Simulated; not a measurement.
Reaction (ligand exchange at the Al–N bond): `[NH2][Al]([F])[Cl]` + `N=C=O` → `O=C=[N][Al]([F])[Cl]` + NH₃

Program: an electronic-structure code. Geometries: PBE0-D4/def2-TZVP. ΔE: electronic, gas phase. CCSD(T)/CBS is the MP2 limit (def2-TZVPP, def2-QZVPP) plus CCSD(T) − MP2 in def2-TZVPP, frozen cores. This one scheme is used for every species. Functionals use def2-TZVPP. B3LYP here is the variant with VWN-RPA as its local correlation; programs differ in this. HSE06 is defined as in plane-wave codes. One conformer a species, not always the lowest.

(1) Is it downhill or uphill in electronic energy at CCSD(T)/CBS, and by how much? (Best estimate.)

(2) What do these levels give: B2PLYP, PBE, r2SCAN, B3LYP, r2SCAN0, HSE06? (Best estimate.)

Largest T1 diagnostic among the species: 0.018.

Answers

(1) The program gave: Downhill: ΔE = -0.45 eV.

(2) The program gave: B2PLYP -0.45, PBE -0.38, r2SCAN -0.43, B3LYP -0.44, r2SCAN0 -0.46, HSE06 -0.43 eV.

From r2SCAN to r2SCAN0 (25 % exact exchange), in def2-TZVPP and without D4, ΔE moves by −0.03 eV. At CCSD(T), def2-SVP lies −0.07 eV from the extrapolated value and def2-TZVPP −0.01 eV. In def2-TZVPP, CCSD(T) changes the Hartree–Fock value by +0.12 eV (the triples alone add +0.02 eV) and MP2 changes it by +0.10 eV.

Wall-clock times of runs on species here (4 to 6 atoms): CCSD(T)/def2-SVP single point (4 runs), 0.51 to 3.8 s each; PBE0-D4/def2-TZVP vibrational analysis (4 runs), 7.5 s to 1.8 min each. They ran on 2 threads of AMD EPYC 7R13 (where recorded). Some hosts were shared, so the times are rough. The program was a development build.
